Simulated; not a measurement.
Reactions of `[CH3][Ga]([SiH3])[GeH]([CH3])[SiH3]`.

Program: an electronic-structure code. Geometries: PBE0-D4/def2-TZVP. ΔE: electronic, gas phase. CCSD(T)/CBS is the MP2 limit (def2-TZVPP, def2-QZVPP) plus CCSD(T) − MP2 in def2-TZVPP, frozen cores. This one scheme is used for every species, atoms too. Functionals use def2-TZVPP. B3LYP here is the variant with VWN-RPA as its local correlation; programs differ in this. No spin–orbit coupling; open shells (•) take unrestricted orbitals. Spin–orbit coupling would lower the free atoms: a little for C, Si; clearly for Ga, Ge. Bonds to Ga, Ge are less sure, by a few kJ/mol each and by 10 to 20 or more in all where they break to atoms, as the def2 sets lack core-valence functions. Scalar relativity is left out up to krypton. Each species was taken in one conformer, which may not be the lowest.

```tsv
reaction	HF/CBS(def2) (kcal/mol)	ωB97X-V (kcal/mol)	ωB97M-V (kcal/mol)	B3LYP-D4 (kcal/mol)
`[CH3][Ga]([SiH3])[GeH]([CH3])[SiH3]` → `[CH3][Ga][SiH3]`• + `[CH3][GeH][SiH3]`•	43.0	68.6	65.7	64.1
`[CH3][Ga]([SiH3])[GeH]([CH3])[SiH3]` + CH₄ → `[CH3][GeH]([CH3])[SiH3]` + `[CH3][GaH][SiH3]`	12.2	14.6	15.3	17.7
`[CH3][Ga]([SiH3])[GeH]([CH3])[SiH3]` + H–F → `[CH3][GeH]([F])[SiH3]` + `[CH3][GaH][SiH3]`	-13.8	-6.6	-4.9	-3.6
`[CH3][Ga]([SiH3])[GeH]([CH3])[SiH3]` + H₂S → `[CH3][GeH]([SiH3])[SH]` + `[CH3][GaH][SiH3]`	-5.7	-2.1	-1.5	-0.2
`[CH3][Ga]([SiH3])[GeH]([CH3])[SiH3]` + PH₃ → `[CH3][GeH]([SiH3])[PH2]` + `[CH3][GaH][SiH3]`	2.0	3.5	4.0	5.0
`[CH3][Ga]([SiH3])[GeH]([CH3])[SiH3]` → 2 C• + Ga• + Ge• + 13 H• + 2 Si•	1079.9	1435.3	1422.6	1422.3
`[CH3][Ga]([SiH3])[GeH]([CH3])[SiH3]` + CH₃OH → `[CH3][GaH][SiH3]` + `C[O][GeH]([CH3])[SiH3]`	-1.2	2.6	3.9	5.0
`[CH3][Ga]([SiH3])[GeH]([CH3])[SiH3]` + HCl → `[CH3][GeH]([SiH3])[Cl]` + `[CH3][GaH][SiH3]`	-16.3	-10.1	-9.3	-7.9
```

Task: Give the CCSD(T)/CBS values in the same order. (An estimate is asked.)

Result: The calculation gave: 70.8, 16.7, -1.0, 0.1, 5.0, 1431.6, 5.7, -6.8 kcal/mol.

Largest T1 diagnostic: 0.014, for `[CH3][Ga][SiH3]`•.

Wall times of runs on species here (2 to 19 atoms): PBE0-D4/def2-TZVPP single point (16 runs), 0.15 to 13 s each on 2 to 4 threads, plus one NVIDIA H100 GPU for 2 of the runs; PBE0-D4/def2-TZVP vibrational analysis (12 runs), 1.2 s to 4.6 min each on 2 to 4 threads, plus one NVIDIA H100 GPU for one of the runs. They ran on various AMD EPYC, Arm Neoverse and Intel Xeon processors (where recorded). Some hosts and some GPUs were shared, so the times are rough. The program was a development build.
